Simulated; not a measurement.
Results of a calculation; reference values are marked as such.
Initial-state core-level shifts of the thorium ion Th+ when its valence configuration changes from [Rn] 6d1 7s2. Code: a radial shooting solver on a logarithmic mesh with Libxc functionals. Model: scalar-relativistic Kohn-Sham, PBEsol, spin-polarised, spherical densities, point nucleus; open shells are filled with parallel spins first (spin-orbit coupling, left out, can overturn this in heavy ions). Shifts are changes of the shell-averaged eigenvalues in eV (positive: less bound).

valence              4s      4f      5d      6p
5f1 6d1 7s1      +6.174  +6.194  +5.723  +3.445
6d1 7s1 7p1      -1.184  -1.184  -1.169  -1.088
5f0.5 6d0.5 7s2  +2.480  +2.490  +2.227  +1.095
5f1 7s2          +4.822  +4.843  +4.358  +2.175
6d2 7s1          +1.631  +1.630  +1.609  +1.410
5f1 7s1 7p1      +3.607  +3.629  +3.158  +1.057
6d1 7s1.5 7p0.5  -0.626  -0.626  -0.618  -0.578
6d1.5 7s1.5      +0.808  +0.808  +0.797  +0.690
6d1 7p2          -2.449  -2.447  -2.413  -2.251

Run times: 10 timed runs behind this took 0.38 to 0.42 s of wall time each (median 0.4 s), on one thread (processor not recorded).
